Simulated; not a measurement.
These are frozen-core CCSD(T)/cc-pVTZ // PBE0-D3(BJ)/def2-TZVP run with values and carry that method's errors.

Input:
```yaml
crystal:
  periodic: [false, false, false]
  atoms:
    - { symbol: Si, position_ang: [1.713281, 0.107185, -0.147919] }
    - { symbol: Si, position_ang: [0.413955, -1.75864, 0.163652] }
    - { symbol: C, position_ang: [-1.143934, -0.876806, -0.462984] }
    - { symbol: Si, position_ang: [-0.540853, 0.556799, 0.643371] }
    - { symbol: H, position_ang: [2.91074, 0.262834, 0.716378] }
    - { symbol: H, position_ang: [1.756356, 1.099948, -1.263314] }
    - { symbol: H, position_ang: [-2.066732, -1.392578, -0.203531] }
    - { symbol: H, position_ang: [-1.205839, -0.449789, -1.466517] }
    - { symbol: H, position_ang: [-1.00456, 0.603419, 2.049875] }
    - { symbol: H, position_ang: [-0.832416, 1.847629, -0.02901] }
basis:
  gaussian: { orbitals: cc-pVTZ }
correlation:
  method: ccsd_t
```

Output:

```
WARN dft: RAYON_NUM_THREADS=2 ignored (pool sized by the plan → 2); use --threads N
Functional definition: HF
1234 factors; integrals over basis functions are off by at most 1.0e-3 eV
mean field evaluation 1: about -24708.0573 eV, gradient 2.8e1 eV
mean field evaluation 2: about -24708.4083 eV, gradient 2.9e1 eV
mean field evaluation 4: about -24711.2435 eV, gradient 3.8e0 eV
mean field evaluation 8: about -24711.3357 eV, gradient 3.0e-1 eV
mean field evaluation 16: about -24711.3373 eV, gradient 4.1e-6 eV
mean field -24711.33731257 eV, -908.1248962908 hartree, gradient 4.1e-6 eV, S^2 0.000000; 0 other end points of the search recorded, 0 dependent functions left out; unrestricted orbitals would lower it
16 core orbitals not correlated
reference -24711.33731257 eV, -908.1248962908 hartree; 11, 11 occupied and 189, 189 virtual orbitals, 1234 factors
second order -14.37760635 eV of doubles, -0.00000000 eV of singles
cycle   1  -15.30493156 eV  change   -9.3e-1 eV  update   1.1e-1
cycle   2  -15.81669801 eV  change   -5.1e-1 eV  update   3.5e-2
cycle   3  -15.90335627 eV  change   -8.7e-2 eV  update   1.8e-2
cycle   4  -15.89435179 eV  change    9.0e-3 eV  update   6.2e-3
cycle   5  -15.89285740 eV  change    1.5e-3 eV  update   3.2e-3
cycle   6  -15.89237058 eV  change    4.9e-4 eV  update   1.7e-3
cycle   7  -15.89230482 eV  change    6.6e-5 eV  update   8.7e-4
cycle   8  -15.89268294 eV  change   -3.8e-4 eV  update   4.5e-4
cycle   9  -15.89263568 eV  change    4.7e-5 eV  update   1.8e-4
cycle  10  -15.89253844 eV  change    9.7e-5 eV  update   7.4e-5
cycle  11  -15.89257917 eV  change   -4.1e-5 eV  update   3.0e-5
cycle  12  -15.89258010 eV  change   -9.4e-7 eV  update   1.2e-5
perturbative correction -0.78882302 eV, -0.0289887112 hartree
Total energy: -24728.01871569 eV, -908.7379265484 hartree
```

Cost: about 2.5 core-minutes (a rough figure).
